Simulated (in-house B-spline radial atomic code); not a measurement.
A calculation on Db⁸⁺: its settings, and results tabulated from the run. Level of theory: Dirac-Kohn-Sham wB97X, spherical fractional occupations, exact exchange averaged over the configuration, Fermi nucleus of rms radius 5.95995 fm; calculated with an all-electron radial atomic-structure program (B-spline basis).

Command:
```bash
python run_scf.py task.json out
```
Settings (nuclear radius in fm, mass in u):
```
Z                105
configuration    [Rn] 5f11
hamiltonian      dirac
method           wb97x
spin_polarised   False
nucleus          fermi
rms_radius       5.95995
atomic_mass      268.12567
speed_of_light   137.035999084
exact_exchange   averaged over the configuration
```

Output (hartree, bohr):
```
 radial grid: 67 intervals, B-splines of order 8, outer radius 22.069 bohr

 iter        energy (Eh)    residual
    1      -39659.419016    2.80e+00
    2      -39687.181804    9.56e-01
    3      -39701.444037    2.21e-01
    4      -39702.179345    7.75e-02
    5      -39702.251286    2.23e-02
    6      -39702.259346    5.97e-03
    7      -39702.259936    1.41e-03
    8      -39702.259991    1.27e-04
    9      -39702.259991    8.62e-06
   10      -39702.259991    3.03e-07

 total energy                    -39702.25999
 kinetic                           53101.3877
 electron-nucleus                -106218.2779
 Hartree                           14025.9389
 exact exchange                     -106.4608
 exchange-correlation               -504.8479

 first-order corrections (not in the total)
   Gaunt                            68.9687
   retardation                      -7.1166
   frequency dependence             -1.8851
   self-energy                      62.2268
   Uehling                         -19.5249
   Wichmann-Kroll                    1.1812
   recoil                            0.0422

 orbital      occ     eigenvalue          <r>       <r^2>       <1/r>       <r^4>     <1/r^2>       r_max    small
 1s1/2      2.000     -5929.8230     0.011062 0.000175857     159.139 9.34477e-08     78293.2    0.006218  1.75e-01
 2s1/2      2.000     -1173.4413    0.0454706  0.00252793     41.6767 1.17318e-05     14295.8      0.0391  4.24e-02
 2p1/2      2.000     -1139.0445    0.0359313  0.00167444     41.8864 6.35186e-06     4919.19     0.02655  4.28e-02
 2p3/2      4.000      -860.7909    0.0481011  0.00282537     26.6089  1.5768e-05     978.602     0.03735  3.38e-02
 3s1/2      2.000      -312.4147     0.119469   0.0165187     14.8501 0.000418154     3465.27      0.1115  1.48e-02
 3p1/2      2.000      -296.1217     0.111134   0.0145779     14.8111 0.000343597     1256.25      0.1022  1.48e-02
 3p3/2      4.000      -229.7640     0.132824   0.0205588     10.7467 0.000662727     254.224      0.1232  1.22e-02
 3d3/2      4.000      -204.3441     0.113645   0.0151694     10.6467 0.000405288     143.984     0.09371  1.21e-02
 3d5/2      6.000      -192.1427      0.11975   0.0167153      9.9595 0.000482682     122.075     0.09905  1.15e-02
 4s1/2      2.000       -89.3839     0.256925   0.0747355     6.35609  0.00798833     991.796       0.247  5.65e-03
 4p1/2      2.000       -81.6326     0.253109   0.0731575     6.26019  0.00783281      357.95      0.2417  5.56e-03
 4p3/2      4.000       -63.1851     0.293461   0.0978806     4.87745   0.0138708     74.0925      0.2808  4.55e-03
 4d3/2      4.000       -51.0536     0.285926   0.0941745     4.70693   0.0135175     40.7339      0.2671  4.32e-03
 4d5/2      6.000       -47.8812     0.297156    0.101483      4.4632   0.0156273     34.6519      0.2776  4.10e-03
 5s1/2      2.000       -25.0813     0.515791    0.297663     2.91028     0.12323     284.805      0.4975  2.04e-03
 5p1/2      2.000       -21.7483     0.527831    0.313104     2.80289    0.138472     99.3989      0.5049  1.93e-03
 5p3/2      4.000       -16.7341     0.609043    0.416241     2.27325    0.244627     20.8397      0.5803  1.54e-03
 4f5/2      6.000       -31.9133     0.277845    0.089396     4.23604   0.0136599     21.5641      0.2294  3.75e-03
 4f7/2      8.000       -31.0084     0.283139   0.0926799     4.14489   0.0146188      20.537      0.2339  3.65e-03
 5d3/2      4.000       -11.8358     0.653851    0.484466     2.06536    0.345653     10.4847      0.6069  1.32e-03
 5d5/2      6.000       -11.0913     0.679519     0.52299     1.96764    0.402965     8.90637      0.6295  1.23e-03
 6s1/2      2.000        -7.4154      1.06615     1.26334     1.29208     2.21241     67.8391       1.004  5.85e-04
 6p1/2      2.000        -6.2401      1.13807     1.44245     1.19698     2.91394     21.9618       1.061  5.14e-04
 6p3/2      4.000        -5.1688      1.31863     1.93028    0.991705      5.1691     4.62024       1.234  3.91e-04
 5f5/2      4.714        -5.4545     0.822645     0.78647     1.57706     1.02793     4.18997      0.7018  8.33e-04
 5f7/2      6.286        -5.3144     0.839794    0.819473     1.54092     1.11637     3.96273       0.715  8.03e-04
```

Cost of the run: 13 s on 1 thread of AMD EPYC 7R43 64-Core Processor, on a shared host.

For the Dirac Hamiltonian the kinetic term is c α·p + (β - 1)c².
